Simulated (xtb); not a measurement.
B$_{2}$F$_{3}$, charge +1, singlet, at a GFN2-xTB geometry (a state made from the parent by changing its charge), atoms displaced at random by about 0.05 Å a coordinate; GFN1-xTB with ALPB(ether) in xtb.

The xtb input:
```
$ xtb mol.xyz --gfn 1 --chrg 1 --opt --alpb ether --json

# file mol.xyz
5

F      2.31098886    -0.24274197    -0.01377098
B      1.13013454    -0.13315242    -0.04277601
B     -0.63391717     0.02764287    -0.06635299
F     -1.03233281     1.24188933     0.13191528
F     -1.44888283    -1.01480322    -0.17762008
```

### Question
Write the output that xtb gives for this input, abridged.

### Answer

```
   ID    Z sym.   atoms
    1    9 F      1, 4, 5
    2    5 B      2, 3

           -------------------------------------------------
          |                Calculation Setup                |
           -------------------------------------------------

           -------------------------------------------------
          |                 G F N 1 - x T B                 |
           -------------------------------------------------

      * Solvation model:               ALPB
        Solvent                        ether
        Parameter file                 internal GFN1-xTB/ALPB
        Dielectric constant                4.3300E+00
        Reference state                gsolv [1 M gas/solution]
        Free energy shift                  1.3619E-02 Eh       8.5463E+00 kcal/mol
        Temperature                        2.9815E+02 K
        Density                            7.1300E-01 kg/L
        Solvent mass                       7.4120E+01 g/mol
        Interaction kernel             P16
        Born radius scaling (c1)           1.8244E+00
        Born radii integrator          GBOBC
        Born offset                        0.0000E+00 a0       0.0000E+00 AA
        H-bond correction              true
        Ion screening                  false
        Surface tension                    1.0000E-05 Eh       1.5569E+01 dyn/cm
        Grid points                               230 per atom

          ...................................................
          :                      SETUP                      :
          :.................................................:
          :  # basis functions                  20          :
          :  # atomic orbitals                  20          :
          :  # shells                           10          :
          :  # electrons                        26          :
          :  # halogen bonds                     0          :
          :  max. iterations                   250          :
          :  Hamiltonian                  GFN1-xTB          :
          :  restarted?                      false          :
          :  GBSA solvation                   true          :
          :  PC potential                    false          :
          :  electronic temp.          300.0000000     K    :
          :  accuracy                    1.0000000          :
          :  -> integral cutoff          0.2500000E+02      :
          :  -> integral neglect         0.1000000E-07      :
          :  -> SCF convergence          0.1000000E-05 Eh   :
          :  -> wf. convergence          0.2000000E-04 e    :
          :  Broyden damping             0.4000000          :
          :  net charge                          1          :
          :  unpaired electrons                  0          :
          ...................................................

 iter      E             dE          RMSdq      gap      omega  full diag
   1    -17.8446867 -0.178447E+02  0.734E+00    5.43       0.0  T
   2    -17.9471590 -0.102472E+00  0.414E+00    4.74       1.0  T
   3    -17.9498508 -0.269183E-02  0.191E+00    4.64       1.0  T
   4    -17.9505521 -0.701285E-03  0.282E-01    4.48       1.0  T
   5    -17.9509719 -0.419827E-03  0.633E-02    4.58       1.0  T
   6    -17.9509931 -0.211404E-04  0.105E-02    4.59       4.3  T
   7    -17.9509938 -0.705969E-06  0.927E-04    4.59      48.3  T
   8    -17.9509938 -0.444650E-08  0.348E-04    4.59     128.5  T
   9    -17.9509938 -0.491877E-09  0.472E-07    4.59   94744.4  T
  10    -17.9509938 -0.142109E-13  0.599E-07    4.59   74716.5  T

   *** convergence criteria satisfied after 10 iterations ***

         :::::::::::::::::::::::::::::::::::::::::::::::::::::
         ::                     SUMMARY                     ::
         :::::::::::::::::::::::::::::::::::::::::::::::::::::
         :: total energy             -17.851653585897 Eh    ::
         :: total w/o Gsasa/hb       -17.850129938733 Eh    ::
         :: gradient norm              0.126012131121 Eh/a0 ::
         :: HOMO-LUMO gap              4.585771939852 eV    ::
         ::.................................................::
         :: SCC energy               -17.950993772427 Eh    ::
         :: -> electrostatic           0.198830064885 Eh    ::
         :: -> Gsolv                  -0.066239845927 Eh    ::
         ::    -> Gelec               -0.064716198764 Eh    ::
         ::    -> Gsasa               -0.015143061755 Eh    ::
         ::    -> Ghb                  0.000000000000 Eh    ::
         ::    -> Gshift               0.013619414591 Eh    ::
         :: repulsion energy           0.100206389108 Eh    ::
         :: dispersion energy         -0.000866202578 Eh    ::
         :: halogen bond corr.         0.000000000000 Eh    ::
         :: add. restraining           0.000000000000 Eh    ::
         :: total charge               1.000000000000 e     ::
         :::::::::::::::::::::::::::::::::::::::::::::::::::::

      -----------------------------------------------------------
     |                   =====================                   |
     |                        A N C O P T                        |
     |                   =====================                   |
     |               Approximate Normal Coordinate               |
     |                Rational Function Optimizer                |
      -----------------------------------------------------------
      -----------------------------------------------------------
     |                   =====================                   |
     |                        A N C O P T                        |
     |                   =====================                   |
     |               Approximate Normal Coordinate               |
     |                Rational Function Optimizer                |
      -----------------------------------------------------------

          ...................................................
[...]
 * total energy  :   -17.8516536 Eh     change        0.1065814E-13 Eh
 * total energy  :   -17.8574094 Eh     change       -0.5755860E-02 Eh
 * total energy  :   -17.8527645 Eh     change        0.4644975E-02 Eh
 * total energy  :   -17.8581756 Eh     change       -0.5411166E-02 Eh
 * total energy  :   -17.8583103 Eh     change       -0.1346920E-03 Eh
 * total energy  :   -17.8584182 Eh     change       -0.1078962E-03 Eh
 * total energy  :   -17.8584327 Eh     change       -0.1449579E-04 Eh
 * total energy  :   -17.8584462 Eh     change       -0.1349680E-04 Eh
 * total energy  :   -17.8584536 Eh     change       -0.7375099E-05 Eh
 * total energy  :   -17.8584576 Eh     change       -0.3975148E-05 Eh
 * total energy  :   -17.8584594 Eh     change       -0.1798477E-05 Eh
   *** GEOMETRY OPTIMIZATION CONVERGED AFTER 11 ITERATIONS ***
[...]
          :  Hamiltonian                  GFN1-xTB          :
          :  restarted?                      false          :
          :  GBSA solvation                   true          :
          :  PC potential                    false          :
          :  electronic temp.          300.0000000     K    :
          :  accuracy                    1.0000000          :
          :  -> integral cutoff          0.2500000E+02      :
          :  -> integral neglect         0.1000000E-07      :
          :  -> SCF convergence          0.1000000E-05 Eh   :
          :  -> wf. convergence          0.2000000E-04 e    :
          :  Broyden damping             0.4000000          :
          :  net charge                          1          :
          :  unpaired electrons                  0          :
          ...................................................

 iter      E             dE          RMSdq      gap      omega  full diag
   1    -17.9510869 -0.179511E+02  0.133E-07    4.32       0.0  T
   2    -17.9510869 -0.355271E-14  0.595E-08    4.32  100000.0  T
   3    -17.9510869 -0.106581E-13  0.386E-08    4.32  100000.0  T

   *** convergence criteria satisfied after 3 iterations ***

         :::::::::::::::::::::::::::::::::::::::::::::::::::::
         ::                     SUMMARY                     ::
         :::::::::::::::::::::::::::::::::::::::::::::::::::::
         :: total energy             -17.858459366143 Eh    ::
         :: total w/o Gsasa/hb       -17.857118706684 Eh    ::
         :: gradient norm              0.000952096505 Eh/a0 ::
         :: HOMO-LUMO gap              4.320458673177 eV    ::
         ::.................................................::
         :: SCC energy               -17.951086932043 Eh    ::
         :: -> electrostatic           0.200621155286 Eh    ::
         :: -> Gsolv                  -0.066102518961 Eh    ::
         ::    -> Gelec               -0.064761859503 Eh    ::
         ::    -> Gsasa               -0.014960074050 Eh    ::
         ::    -> Ghb                  0.000000000000 Eh    ::
         ::    -> Gshift               0.013619414591 Eh    ::
         :: repulsion energy           0.093495067978 Eh    ::
         :: dispersion energy         -0.000867502078 Eh    ::
         :: halogen bond corr.         0.000000000000 Eh    ::
         :: add. restraining           0.000000000000 Eh    ::
         :: total charge               1.000000000000 e     ::
         :::::::::::::::::::::::::::::::::::::::::::::::::::::

           -------------------------------------------------
          |                Property Printout                |
           -------------------------------------------------

    * Orbital Energies and Occupations

         #    Occupation            Energy/Eh            Energy/eV
      -------------------------------------------------------------
         1        2.0000           -1.0936222             -29.7590
         2        2.0000           -1.0097299             -27.4761
         3        2.0000           -1.0062475             -27.3814
         4        2.0000           -0.8270243             -22.5045
         5        2.0000           -0.7937281             -21.5984
         6        2.0000           -0.7936297             -21.5958
         7        2.0000           -0.7742082             -21.0673
         8        2.0000           -0.7357024             -20.0195
         9        2.0000           -0.7279288             -19.8080
        10        2.0000           -0.7171381             -19.5143
        11        2.0000           -0.6889874             -18.7483
        12        2.0000           -0.6805848             -18.5197
        13        2.0000           -0.6591763             -17.9371 (HOMO)
        14                         -0.5004024             -13.6166 (LUMO)
        15                         -0.4711352             -12.8202
        16                         -0.3233689              -8.7993
        17                         -0.2214915              -6.0271
        18                          0.0536208               1.4591
        19                          0.2740062               7.4561
        20                          0.4692045              12.7677
      -------------------------------------------------------------
                  HL-Gap            0.1587739 Eh            4.3205 eV
             Fermi-level           -0.5797893 Eh          -15.7769 eV

  Mulliken/CM5 charges         n(s)   n(p)   n(d)
     1F    -0.02353  0.04391   1.776  5.247  0.000
     2B     0.70354  0.63225   1.159  1.138  0.000
     3B     0.67910  0.56236   0.803  1.518  0.000
     4F    -0.17922 -0.11885   1.780  5.399  0.000
     5F    -0.17989 -0.11967   1.781  5.399  0.000

Wiberg/Mayer (AO) data.
largest (>0.10) Wiberg bond orders for each atom

 ---------------------------------------------------------------------------
     #   Z sym  total        # sym  WBO       # sym  WBO       # sym  WBO
 ---------------------------------------------------------------------------
     1   9 F    1.581 --     2 B    1.536
     2   5 B    2.477 --     1 F    1.536     3 B    0.838
     3   5 B    3.181 --     4 F    1.160     5 F    1.156     2 B    0.838
     4   9 F    1.294 --     3 B    1.160
     5   9 F    1.293 --     3 B    1.156
 ---------------------------------------------------------------------------

Topologies differ in total number of bonds
Writing topology from bond orders to xtbtopo.mol

 dipole moment from electron density (au)
     X       Y       Z
   1.6387  -0.1894  -0.0588  total (Debye):    4.195

optimized geometry written to: xtbopt.xyz

           -------------------------------------------------
          | TOTAL ENERGY              -17.858459366143 Eh   |
          | GRADIENT NORM               0.000952096505 Eh/α |
          | HOMO-LUMO GAP               4.320458673177 eV   |
           -------------------------------------------------

normal termination of xtb
```
